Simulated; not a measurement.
The numbers below are computed, except where a source is named.
All-electron atom: Lr in [Rn] 5f14 7s2 7p1. Level of theory: Dirac Kohn-Sham, LDA (Slater exchange, VWN5 correlation), spin-unpolarised, spherical densities, point nucleus; open shells are shared between the two j in proportion to 2j + 1 (a radial shooting solver on a logarithmic mesh with Libxc functionals).

Spin-orbit splittings of the eigenvalues, e(l+1/2) - e(l-1/2), with zeta = 2 splitting/(2l+1) and mean radii in bohr:

| shell | occ. | splitting (eV) | zeta (eV) | <r> j=l-1/2 | <r> j=l+1/2 |
|---|---|---|---|---|---|
| 2p | 6 | 6839 | 4559 | 0.03732 | 0.04919 |
| 3p | 6 | 1622 | 1081 | 0.1149 | 0.1361 |
| 3d | 10 | 303.3 | 121.3 | 0.1165 | 0.1226 |
| 4p | 6 | 446.4 | 297.6 | 0.2620 | 0.3021 |
| 4d | 10 | 77.55 | 31.02 | 0.2949 | 0.3061 |
| 4f | 14 | 21.93 | 6.264 | 0.2874 | 0.2927 |
| 5p | 6 | 119.4 | 79.57 | 0.5493 | 0.6330 |
| 5d | 10 | 17.40 | 6.960 | 0.6867 | 0.7148 |
| 5f | 14 | 2.659 | 0.7597 | 0.9769 | 1.013 |
| 6p | 6 | 18.59 | 12.39 | 1.301 | 1.587 |
| 6d | 0 | 0.8081 | 0.3232 | 2.693 | 2.969 |
| 7p | 1 | 1.121 | 0.7477 | 4.372 | 5.502 |

Cost: the run behind this needed 0.36 s on one thread of Arm Neoverse N1. The host was shared with other jobs, which can slow a run.
